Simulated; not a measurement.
The same group exchange along the group F, Cl, Br, I.

Calculated with an electronic-structure code (gas phase, PBE0-D4/def2-TZVP geometries, no zero-point term in ΔE). CBS: MP2 limit from def2 TZ/QZ plus the TZ coupled-cluster correction, frozen cores. This one scheme is used for every species. DFT in def2-TZVPP. B3LYP here is the variant with VWN-RPA as its local correlation; programs differ in this. Elements past krypton have def2 core potentials. For Br, I outer-core shells are correlated without core-valence functions, which leaves a few kJ/mol of doubt a bond. Scalar relativity is left out up to krypton. One conformer a species, not always the lowest.

```csv
reaction,CCSD(T)/CBS(def2) (kcal/mol)
`FC1CO1` + `CC#N` → `N#CCC1CO1` + H–F,?
`ClC1CO1` + `CC#N` → `N#CCC1CO1` + HCl,-5.2
`BrC1CO1` + `CC#N` → `N#CCC1CO1` + HBr,-4.1
`IC1CO1` + `CC#N` → `N#CCC1CO1` + HI,-2.3
```

Task: Fill in the missing values. (Best estimate.)

Result: Computed: `FC1CO1` + `CC#N` → `N#CCC1CO1` + H–F: -6.6 kcal/mol.

Largest T1 diagnostic: 0.012, for `CC#N`.

Wall-clock times of runs on species here: PBE0-D4/def2-TZVP vibrational analysis (10 runs), 1.2 s to 3 min each. They ran on 2 to 4 threads of various AMD EPYC, Arm Neoverse and Intel Xeon processors (where recorded). Some shared hosts; development build.
